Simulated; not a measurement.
```yaml
crystal:
  periodic: [false, false, false]
  atoms:
    - {symbol: Cd, position_ang: [-0.946771, -2.678581, 1.040878]}
    - {symbol: Se, position_ang: [1.114766, -3.727765, 0.185509]}
    - {symbol: Cd, position_ang: [2.291917, -1.815920, 0.883863]}
    - {symbol: Se, position_ang: [3.528966, 0.358704, 1.479722]}
    - {symbol: Cd, position_ang: [2.520327, 1.385515, -0.397272]}
    - {symbol: Se, position_ang: [1.678456, 2.863935, -2.236230]}
    - {symbol: Cd, position_ang: [-0.808394, 2.329515, -1.732394]}
    - {symbol: Se, position_ang: [-3.166446, 2.143409, -1.215296]}
    - {symbol: Cd, position_ang: [-3.007883, 0.226733, 0.120011]}
    - {symbol: Se, position_ang: [-3.135376, -1.688907, 1.729792]}
basis:
  gaussian: {orbitals: def2-mTZVPP}
total_charge: -1
magnetization: {spin_polarized: true, initial_magnetization: 9}
hamiltonian: {xc: {name: B97}, pseudopotentials: {relativity: scalar}}
scf: {lower_state_search: off}
```

```sh
$ dft run in.yaml --threads 4 --pin off --events-out ev --progress --plain --max-ram 6963MiB
```

Q: Does this run fit into the memory that it is given?

A: No. It has 345 basis functions, and the program plans for 9 GiB where 7 GiB are given.

Time and hardware: the calculation behind this (10 atoms in its input) lasted 3.7 s of wall time on 4 threads of Intel Xeon 6975P-C. The host was shared, so the time is rough. The program was a development build.
